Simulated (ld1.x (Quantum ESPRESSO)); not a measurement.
# Building the PAW potential for hydrogen (H) (PBE, scalar-relativistic).

```json
{"Element": "H (Z = 1)", "Generator": "ld1.x (Quantum ESPRESSO) 7.5", "Type": "PAW", "Functional": "PBE", "Relativity": "scalar-relativistic", "Frozen core": "none", "Valence charge": "1", "Reference configuration": "1s1", "Partial waves": "1s (bound): rcut 1.05, rcutus 1.30 bohr; 1s channel at 1.35 Ry: rcut 1.05, rcutus 1.30 bohr; 2p channel at 0.3 Ry: rcut 0.85, rcutus 0.95 bohr", "Local potential": "all-electron potential smoothed inside 0.96 bohr (lloc = -2)", "Core correction": "none", "Augmentation charge": "PSQ, inside the norm-conserving radii"}
```

Results:

| Property | Result |
| --- | --- |
| Cutoffs needed | 15 Ry and 25 Ry (the cutoffs (Ry, on a coarse ladder) from which the occupation-weighted sum of valence levels, in a spherical-Bessel basis at the reference potential, stays within 10 and 1 mRy of its value at 400 Ry) |
| Ghost test | no extra level below or beside the all-electron valence levels (s, p, d, f tested) (spherical-Bessel basis up to 400 Ry, 20 bohr box) |
| Lowest eigenvalue of the overlap operator | 0.96 (p channel) |
| Density cutoff estimated by the generator | 387 Ry |

Generation and tests took about 0.32 s on one core of a shared server CPU.
